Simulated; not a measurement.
CH3FSi, SMILES `F[C][SiH3]` (charge 0, multiplicity 3).

Cartesian coordinates (Å):
```xyz
6

F      2.3385     0.0653     0.1427
C      1.2275    -0.1870    -0.4946
Si    -0.5379    -0.0001     0.0053
H     -0.8513    -0.8358     1.1968
H     -1.3146    -0.4613    -1.1672
H     -0.8621     1.4190     0.3169
```
Charge 0, spin multiplicity 3.

Task: Give the CASSCF energy and the corrected energy for frozen-core SC-NEVPT2@CASSCF(2e,2o)/cc-pVTZ // PBE0-D3(BJ)/def2-TZVP.

Result: 
```
Quantity                   Result
-------------------  ------------
CASSCF energy        -427.9397 Ha
corrected energy     -428.4244 Ha
```
